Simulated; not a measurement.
Isolated molecules relaxed with PBE0-D4/def2-TZVP; ΔE leaves out vibrations. CCSD(T)/CBS adds triple-zeta CCSD(T) − MP2 to the extrapolated MP2 energy (def2 sets, frozen cores). This one scheme is used for every species. Functionals use def2-TZVPP. Each species was taken in one conformer, which may not be the lowest.

Reaction (formal exchange of groups at a C–C bond): `CCB(N)O` + `C#CCCC` → `C#CCCCC` + `CB(N)O`

`CCB(N)O`:

Z-matrix (Å, degrees):
```
C
C 1 1.527
H 1 1.094 2 111.3
H 1 1.093 2 111.8 3 120.2
H 1 1.092 2 110.9 3 -119.2
B 2 1.578 1 114.1 3 63.5
H 2 1.096 1 110.1 3 -61.6
H 2 1.098 1 109.0 3 -176.8
O 6 1.377 2 117.2 1 43.2
N 6 1.410 2 121.2 1 -137.6
H 9 0.959 6 114.4 2 179.4
H 10 1.004 6 121.7 2 1.3
H 10 1.005 6 124.9 2 -177.5
```

`C#CCCC`:

```xyz
13

C    -1.049   -0.923    2.676
C    -0.517   -0.850    1.602
C     0.115   -0.732    0.300
C    -0.067    0.647   -0.334
C     0.604    0.742   -1.691
H    -1.518   -0.993    3.629
H    -0.292   -1.500   -0.367
H     1.185   -0.951    0.400
H     0.339    1.404    0.344
H    -1.137    0.857   -0.423
H     0.466    1.731   -2.133
H     1.679    0.559   -1.616
H     0.192    0.007   -2.389
```

`C#CCCCC`:

Cartesian coordinates in Å:
```
C 2.633 0.511 -1.548
C 1.669 -0.191 -1.404
C 0.488 -1.020 -1.225
C -0.637 -0.311 -0.469
C -0.271 0.056 0.958
C -1.396 0.771 1.685
H 3.491 1.127 -1.679
H 0.131 -1.339 -2.209
H 0.773 -1.933 -0.689
H -1.514 -0.968 -0.467
H -0.923 0.591 -1.020
H 0.625 0.686 0.946
H 0.004 -0.854 1.504
H -1.663 1.701 1.177
H -2.296 0.151 1.731
H -1.114 1.022 2.710
```

`CB(N)O`:

Cartesian coordinates in Å:
```
C -0.688 -0.053 0.986
B 0.082 -0.050 -0.392
N 1.400 0.416 -0.509
O -0.509 -0.509 -1.551
H -0.999 -1.067 1.258
H -0.095 0.340 1.815
H -1.602 0.547 0.924
H 1.893 0.418 -1.385
H 1.926 0.772 0.267
H -1.406 -0.814 -1.412
```

```
             level  ΔE (kJ/mol)
         revPBE-D4        -16.3
            B2PLYP        -15.4
            r2SCAN        -16.9
RPA@PBE/def2-TZVPP        -15.4
       HF/def2-SVP        -12.0
  CCSD(T)/def2-SVP        -14.5
    MP2/def2-TZVPP        -17.7
   CCSD/def2-TZVPP        -15.9
```

**Question.** What does CCSD(T)/CBS give? (An estimate is asked.)

**Answer.** The calculation gave: -16.8 kJ/mol. The listed levels differ from it by 0.5, 1.4, -0.1, 1.4, 4.8, 2.3, -0.9, 0.9 kJ/mol.

Largest T1 diagnostic among the species: 0.011.

Leaving LDA and LC-ωPBE aside and taking each functional with its dispersion term where it has one, the values, not all of them listed here, spread over 1.9 kJ/mol, from r2SCAN0-D4 to BLYP-D4. LDA lies −3.6 kJ/mol from PBE without D4.

CCSD(T)/CBS has its own doubt, a few kJ/mol and more with outer-core shells, so smaller differences from it don't rank the levels.

Wall times of runs on species here (10 to 16 atoms): revPBE-D4/def2-TZVPP single point (4 runs), 1.1 to 2.3 s each on 2 to 4 threads, plus one NVIDIA H100 GPU for one of the runs; LC-wPBE/def2-TZVPP single point (3 runs), 2.5 to 3 s each on 2 to 4 threads, plus one NVIDIA H100 GPU for one of the runs; r2SCAN0-D4/def2-TZVPP single point (4 runs), 2.3 to 4.8 s each on 2 to 4 threads, plus one NVIDIA H100 GPU for one of the runs; PBE0-D4/def2-TZVP vibrational analysis (4 runs), 97 s to 2.7 min each on 2 to 4 threads, plus one NVIDIA H100 GPU for one of the runs. They ran on AMD EPYC 7R13 or Arm Neoverse V1 (where recorded). Some hosts and some GPUs were shared with other jobs. The program was a development build.
